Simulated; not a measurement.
Species: Pu71+. Configuration: [Ar] 3d5 (the NIST ground configuration). Calculated with a radial shooting solver on a logarithmic mesh with Libxc functionals: Dirac Kohn-Sham, B86b exchange with PBE correlation, spin-unpolarised, spherical densities, finite nucleus; open shells fill j = l - 1/2 first; Fermi nuclear charge, rms radius 5.8948 fm.

Normalised radial functions P(r) = r R(r) (large component), r in bohr:

| r | 3p3/2 | 3d5/2 |
|---|---|---|
| 0.001572 | 0.0307 | 0.0003 |
| 0.001952 | 0.0453 | 0.0005 |
| 0.002422 | 0.0664 | 0.0009 |
| 0.003006 | 0.0969 | 0.0016 |
| 0.003731 | 0.1404 | 0.0030 |
| 0.00463 | 0.2017 | 0.0055 |
| 0.005701 | 0.2831 | 0.0097 |
| 0.007075 | 0.3972 | 0.0175 |
| 0.008781 | 0.5481 | 0.0313 |
| 0.0109 | 0.7404 | 0.0552 |
| 0.01353 | 0.9736 | 0.0958 |
| 0.01679 | 1.2363 | 0.1635 |
| 0.02083 | 1.4996 | 0.2726 |
| 0.02586 | 1.7097 | 0.4421 |
| 0.03209 | 1.7849 | 0.6932 |
| 0.03983 | 1.6234 | 1.0426 |
| 0.04943 | 1.1328 | 1.4903 |
| 0.06135 | 0.2824 | 2.0023 |
| 0.07614 | -0.8324 | 2.4940 |
| 0.0945 | -1.9570 | 2.8327 |
| 0.1173 | -2.7335 | 2.8736 |
| 0.1456 | -2.8709 | 2.5373 |
| 0.1807 | -2.3509 | 1.8886 |
| 0.2242 | -1.4821 | 1.1388 |
| 0.2783 | -0.6931 | 0.5291 |
| 0.3454 | -0.2269 | 0.1776 |
| 0.4286 | -0.0481 | 0.0398 |

3p3/2: eigenvalue -9296.6 eV, 1 radial node at r = 0.0650 bohr, <r> = 0.144 bohr, 90 % of the charge inside 0.215 bohr. 3d5/2: eigenvalue -8630.8 eV, 0 radial nodes, <r> = 0.128 bohr, 90 % of the charge inside 0.196 bohr.

Timing: the calculation behind this needed 0.09 s of wall time on one thread of Arm Neoverse N1. The host was shared with other jobs, which can slow a run.
